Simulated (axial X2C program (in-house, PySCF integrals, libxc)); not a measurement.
## McC⁻: from the spin-free to the two-component result

All values were computed with an in-house relativistic program for diatomic molecules. Spin-free means the one-electron spin-free X2C Hamiltonian; two-component (2c) means X2C with spin–orbit coupling and atomic mean-field two-electron Coulomb and Gaunt terms, so the difference of the two also holds small scalar two-electron terms. Basis: Mc dyall-acv3z [15s17p12d9f1g], C dyall-av3z [8s7p3d2f] (cores contracted in-house); Gaussian nuclei, density fitting, unrestricted open shells. Masses: Mc 290 u (mass number), C 12.000 u.

Spin-free state: M_S = 0, Λ = 0 (closed shell); fragments Mc + C-.

```csv
level,Re (Å),ωe (cm⁻¹),De (eV),μ (D)
PBE0,2.098,699.9,3.107,-5.51
BLYP,2.159,624.3,3.894,-5.16
```

Dipoles are positive if C is the positive end and refer to the centre of mass.

Two-component determinant lowest at the distance of the search:

Ω = 0 (closed shell); fragments Mc + C-.

| level | Re (Å) | ωe (cm⁻¹) | De (eV) | μ (D) |
| --- | --- | --- | --- | --- |
| PBE0 | 2.197 | 508.8 | 1.157 | -6.66 |
| BLYP | 2.254 | 465.3 | 1.611 | -5.89 |

**Question.** From the two tables, how do the constants change at the PBE0 level (2c against spin-free)?

**Answer.** At the PBE0 level Re goes up by 0.099 Å and ωe goes down by 191.1 cm⁻¹; De changes by -1.950 eV.

The state is one determinant whose occupation by symmetry is held fixed; it was picked as the lowest of a PBE0 search that is not exhaustive. The closed shell is kept restricted, so the energy runs too high when the bond is stretched far. Dissociation energies refer to the lowest single-determinant-based atoms at the same level and basis. Without a current term, density functionals place determinants with orbital angular momentum somewhat too high. The highest occupied level of some functionals is positive through self-interaction error; at Hartree–Fock it is bound.

Time and hardware: 4 timed runs behind this (inputs of 2 atoms) took 8.3 to 20 s of wall time each, on one thread of Arm Neoverse N1. The hosts were shared, so the times are rough.
